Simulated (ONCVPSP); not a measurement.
Cutoff test, Ag (Z = 47), ONCV

ONCVPSP 4.0.1 input, shortened (lines: element, Z, core and valence counts, functional; n l f; lmax; l rc ep ncon nbas qcut; lloc lpopt rc5 dvloc0; l nproj debl; icmod fcfact rcfact), PBE, scalar-relativistic:

```
  Ag 47.00    6    4        4      upf
    1    0    2.00
    2    0    2.00
    2    1    6.00
    3    0    2.00
    3    1    6.00
    3    2   10.00
    4    0    2.00
    4    1    6.00
    4    2   10.00
    5    0    1.00
    2
    0    1.65    0.00    4    9    6.80
    1    1.05    0.00    4    8    6.30
    2    1.05    0.00    3    8   14.20
    2    5    1.05    0.00
    0    2    0.70
    1    2    3.10
    2    0    0.50
    1    0.60    0.00
```

Q: For each optimised wave give the share of its norm inside rc, the residual kinetic energy above qcut (Ha) and the cutoffs (Ha) for errors of 10, 1, 0.1 and 0.01 mHa per electron.

A:

```csv
wave,norm inside rc,residual KE,10 mHa,1 mHa,0.1 mHa,0.01 mHa
4s,0.977,1.4e-05,7.0,15.5,19.8,28.6
5s,0.067,2.1e-05,5.5,14.5,20.0,31.6
4p,0.602,1.6e-02,28.9,163.1,192.4,259.1
p projector 2,0.087,4.8e-03,13.6,52.4,192.1,254.2
4d,0.329,3.8e-08,28.1,39.2,53.4,70.1
```

The occupied waves need 163 Ha and 192 Ha for 1 and 0.1 mHa.

Time and hardware: the ONCVPSP run behind this took 3.4 s (wall time) on one thread (processor not recorded).
